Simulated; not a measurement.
Reactions of ClH5OSSi2, SMILES `O[SiH2]S[SiH2]Cl`.

Program: an electronic-structure code. Geometries: PBE0-D4/def2-TZVP. ΔE: electronic, gas phase. CCSD(T)/CBS is the MP2 limit (def2-TZVPP, def2-QZVPP) plus CCSD(T) − MP2 in def2-TZVPP, frozen cores. This one scheme is used for every species, atoms too. DFT in def2-TZVPP. B3LYP here is the variant with VWN-RPA as its local correlation; programs differ in this. No spin–orbit coupling; open shells (•) take unrestricted orbitals. Spin–orbit coupling would lower the free atoms: a little for Cl, O, S, Si. Bonds to Zn are less sure, by a few kJ/mol each and by 10 to 20 or more in all where they break to atoms, as the def2 sets lack core-valence functions. Scalar relativity is left out up to krypton. One conformer a species, not always the lowest.

```json
{"reaction": "`O[SiH2]S[SiH2]Cl` → Cl• + 5 H• + O• + S• + 2 Si•", "B3LYP-D4 (kJ/mol)": "3277", "ωB97M-V (kJ/mol)": "3324", "CCSD/CBS(def2) (kJ/mol)": "3270"}
{"reaction": "`O[SiH2]S[SiH2]Cl` + `NCF` → `FCN[SiH2]Cl` + `O[SiH2]S`", "B3LYP-D4 (kJ/mol)": "16", "ωB97M-V (kJ/mol)": "15", "CCSD/CBS(def2) (kJ/mol)": "12"}
{"reaction": "`O[SiH2]S[SiH2]Cl` → `[OH]`• + `[SiH2]S[SiH2]Cl`•", "B3LYP-D4 (kJ/mol)": "521", "ωB97M-V (kJ/mol)": "546", "CCSD/CBS(def2) (kJ/mol)": "539"}
{"reaction": "`O[SiH2]S[SiH2]Cl` + `[NH2][ZnH]` → `O[SiH2][NH][ZnH]` + `S[SiH2]Cl`", "B3LYP-D4 (kJ/mol)": "-9", "ωB97M-V (kJ/mol)": "-13", "CCSD/CBS(def2) (kJ/mol)": "-17"}
{"reaction": "`O[SiH2]S[SiH2]Cl` + `N[SiH3]` → `O[SiH2]N[SiH3]` + `S[SiH2]Cl`", "B3LYP-D4 (kJ/mol)": "0", "ωB97M-V (kJ/mol)": "1", "CCSD/CBS(def2) (kJ/mol)": "-3"}
{"reaction": "`O[SiH2]S[SiH2]Cl` + SiH₄ → `O[SiH2]S[SiH2][SiH3]` + HCl", "B3LYP-D4 (kJ/mol)": "101", "ωB97M-V (kJ/mol)": "107", "CCSD/CBS(def2) (kJ/mol)": "102"}
{"reaction": "`O[SiH2]S[SiH2]Cl` + `N[SiH2][SiH3]` → `O[SiH2]N[SiH2][SiH3]` + `S[SiH2]Cl`", "B3LYP-D4 (kJ/mol)": "-2", "ωB97M-V (kJ/mol)": "-2", "CCSD/CBS(def2) (kJ/mol)": "-4"}
{"reaction": "`O[SiH2]S[SiH2]Cl` + `NBF` → `NB(F)[SiH2]Cl` + `O[SiH2]S`", "B3LYP-D4 (kJ/mol)": "84", "ωB97M-V (kJ/mol)": "87", "CCSD/CBS(def2) (kJ/mol)": "86"}
{"reaction": "`O[SiH2]S[SiH2]Cl` + H₂ → `[SiH3]S[SiH2]Cl` + H₂O", "B3LYP-D4 (kJ/mol)": "83", "ωB97M-V (kJ/mol)": "83", "CCSD/CBS(def2) (kJ/mol)": "76"}
{"reaction": "`O[SiH2]S[SiH2]Cl` + `N[SiH](O)O` → `O[SiH2]N[SiH](O)O` + `S[SiH2]Cl`", "B3LYP-D4 (kJ/mol)": "-6", "ωB97M-V (kJ/mol)": "-6", "CCSD/CBS(def2) (kJ/mol)": "-6"}
```

Question: Give the CCSD(T)/CBS values in the same order. (An estimate is asked.)

Answer: The calculation gave: 3320, 16, 549, -14, 0, 100, -3, 87, 79, -5 kJ/mol.

Largest T1 diagnostic: 0.016, for `[NH2][ZnH]`.

Wall-clock times of runs on species here (2 to 14 atoms): PBE0-D4/def2-TZVPP single point (23 runs), 0.05 to 8.5 s each on 2 to 4 threads, plus one NVIDIA H100 GPU for 2 of the runs; wB97M-V/def2-TZVPP single point (23 runs), 0.15 to 22 s each on 2 to 4 threads, plus one NVIDIA H100 GPU for 2 of the runs; CCSD(T)/def2-TZVPP single point (21 runs), 0.1 s to 16 min each on 2 to 4 threads, plus one NVIDIA H100 GPU for 5 of the runs; PBE0-D4/def2-TZVP relaxation (23 runs), 0.15 to 79 s each on 2 to 4 threads, plus one NVIDIA H100 GPU for 3 of the runs. They ran on various AMD EPYC and Arm Neoverse processors (where recorded). Some hosts and some GPUs were shared, and the program was a development build.
